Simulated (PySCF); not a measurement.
Deuteron quadrupole couplings in `FC(F)(F)P(CP)C1CC1`

Compound: C5H9F3P2.
Structure used (GFN2-xTB), in Å, numbered top down from 1:
```xyz
19
C5H9F3P2 angstrom
F      1.3417    2.8817   -0.8374
C      0.2894    2.1679   -0.4101
F     -0.7956    2.6550   -1.0263
F      0.1464    2.4469    0.8980
P      0.5197    0.3226   -0.7799
C      1.9294    0.1090    0.4077
P      2.4954   -1.6671    0.5363
C     -0.8768   -0.2245    0.2680
C     -1.5669   -1.5150   -0.0849
C     -2.2506   -0.2187   -0.3498
H      2.7796    0.6968    0.0428
H      1.6696    0.4749    1.4076
H      1.2214   -2.2018    0.7419
H      2.4264   -1.9203   -0.8355
H     -0.7946    0.0310    1.3210
H     -1.9205   -2.1350    0.7254
H     -1.1989   -2.0745   -0.9330
H     -3.0796    0.0728    0.2766
H     -2.3451    0.1074   -1.3757
```

Level: PBE0/pcSseg-1 (PySCF, non-relativistic); Q(2H) = 0.00286 b; rigid geometry, the same for H and D, with no vibrational averaging.

Problem. Rank these positions by the coupling χzz of a deuteron there, largest first.
A. H13 (P–H hydrogen)
B. H15 (methine hydrogen)
C. H18 (methylene hydrogen)
D. H12 (methylene hydrogen)

Solution. C (223 kHz), B (212 kHz), D (201 kHz), A (131 kHz).

Problem. Tabulate Vzz, the asymmetry η and χzz = 234.96 MHz × Q × Vzz for every hydrogen position.

Solution. 
```csv
atom,bonded to,bond length (Å),Vzz (au),η,χzz (kHz)
H11,C6,1.096,0.2985,0.02,201
H12,C6,1.096,0.2984,0.02,201
H13,P7,1.397,0.1957,0.07,131
H14,P7,1.397,0.1959,0.08,132
H15,C8,1.087,0.3162,0.09,212
H16,C9,1.080,0.3305,0.07,222
H17,C9,1.081,0.3267,0.07,220
H18,C10,1.079,0.3316,0.07,223
H19,C10,1.081,0.3261,0.07,219
```

Problem. Average by the element that carries the hydrogen.

Solution. on C: 214 kHz over 7 positions, mean bond length 1.086 Å; on P: 132 kHz over 2 positions, mean bond length 1.397 Å.

Problem. How does χzz go with the bond length over the 7 C–H bonds?

Solution. A straight-line fit has a slope of -12.7 kHz for each 0.01 Å, with a correlation coefficient of -1.00, over lengths from 1.079 to 1.096 Å. The longer bonds have the smaller couplings here.

Problem. A static deuteron (I = 1) shows a doublet split by (3/2)χ, (3/4)χ(1 + η) and (3/4)χ(1 − η) with the field along z, y and x of the gradient. What are these for H14?

Solution. With |χ| = 131.6 kHz and η = 0.078: 197, 106 and 91 kHz, to first order and without motion.

Isolated species at its GFN2-xTB geometry (one conformer only). GFN2-xTB bond lengths can be off by several hundredths of an ångström, more for odd bonds, and the gradients follow them. These gradients aren't converged with respect to the basis.

Run time: the PBE0/pcSseg-1 NMR shielding run behind this (19 atoms in its input) took 41 s of wall time on one thread (processor not recorded).
